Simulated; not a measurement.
The numbers below are computed, except where a source is named.
All-electron atom: Ba I in [Xe] 6s1 7s1 (not the ground configuration). Code: a radial shooting solver on a logarithmic mesh with Libxc functionals. Model: scalar-relativistic Kohn-Sham, PBE, spin-polarised, spherical densities, finite nucleus; open shells are filled with parallel spins first (spin-orbit coupling, left out, can overturn this in heavy ions); Fermi nuclear charge, rms radius 4.8378 fm.

Local quantities along the radius. ELF = 1/(1 + alpha^2) is the electron localisation function; alpha = (tau - tau_W)/tau_unif compares the Pauli kinetic energy density with that of the uniform gas (summed over spins). tau is taken from the large components.

```
   r/bohr * ELF (the largest magnitude, 1, reaches the edge; | marks zero)
 0.002062 |                                                      *
 0.002885 |                                                      *
 0.004037 |                                                      *
 0.005604 |                                                      *
 0.007842 |                                                      *
  0.01097 |                                                     *
  0.01523 |                                                    *
  0.02132 |                                           *
  0.02983 |                       *
  0.04141 |                 *
  0.05795 |                                *
  0.08109 |                                        *
   0.1126 |                           *
   0.1575 |                  *
   0.2204 |                                     *
    0.306 |                                     *
   0.4282 |          *
   0.5992 |                                     *
   0.8318 |                                    *
    1.164 |              *
    1.629 |                                   *
    2.279 |                                     *
    3.164 |           *
    4.427 |                              *
    6.195 |*
      8.6 |                   *
    12.03 |                                                      *
    16.84 |                                                      *
    23.38 |                                                      *
```

On this mesh the ELF has minima near r = 0.035, 0.16, 0.43, 1.2, 3.2, 7.3 bohr, which separate the shells, and maxima near 0.0011 (1.00), 0.081 (0.75), 0.26 (0.76), 0.71 (0.77), 1.9 (0.78), 4.4 (0.56).

The calculation behind this needed 0.36 s of wall time on one thread (processor not recorded).
